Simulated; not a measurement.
All-electron atom: the molybdenum ion Mo16+ in [Ar] 3d8.

Calculated with a radial shooting solver on a logarithmic mesh with Libxc functionals: non-relativistic Kohn-Sham, LB94 model potential, spin-polarised, spherical densities, point nucleus; open shells are filled with parallel spins first (spin-orbit coupling, left out, can overturn this in heavy ions); relativity is left out, which matters for an element this heavy.

Energy parts (hartree):
part                   energy
kinetic            3873.64955
electron-nucleus  -8793.25241
Hartree            1159.63797
(The LB94 potential has no energy functional, so no total or exchange-correlation energy is given.)

Orbitals (lengths in bohr, moments of r in powers of bohr; r(max) is where P^2 peaks; r(90%) holds 90 % of the orbital's charge):
orbital,occ.,eigenvalue (hartree),r(90%),<r>,r(max),<r^2>
1s up,1,-730.8318,0.0644,0.03625,0.02401,0.001757
1s down,1,-730.8359,0.0645,0.03625,0.02401,0.001758
2s up,1,-116.0442,0.243,0.1580,0.1340,0.02934
2s down,1,-116.0396,0.243,0.1580,0.1340,0.02930
2p up,3,-108.4012,0.220,0.1353,0.1053,0.02230
2p down,3,-108.4066,0.219,0.1353,0.1053,0.02227
3s up,1,-32.13985,0.629,0.4289,0.3889,0.2097
3s down,1,-31.98464,0.630,0.4296,0.3892,0.2104
3p up,3,-29.19323,0.630,0.4203,0.3747,0.2044
3p down,3,-29.03564,0.631,0.4210,0.3750,0.2051
3d up,5,-23.87972,0.612,0.3885,0.3100,0.1787
3d down,3,-23.72945,0.613,0.3890,0.3097,0.1793
4s up,0,-14.46658,1.27,0.9014,0.8766,0.9112
4s down,0,-14.41523,1.28,0.9035,0.8786,0.9156
4p up,0,-13.38245,1.31,0.9195,0.8928,0.9543
4p down,0,-13.33306,1.32,0.9219,0.8952,0.9593

The highest occupied level is 3d down at -645.71 eV. For comparison, the ionisation energy in NIST's Atomic Spectra Database is 646 eV (theoretical). In exact Kohn-Sham theory the highest level is minus the ionisation energy, but local and semilocal functionals leave it too shallow, through self-interaction and a potential that decays too fast; potentials with the right tail come closer.

Run time: the run behind this needed 0.13 s of wall time on one thread (processor not recorded).
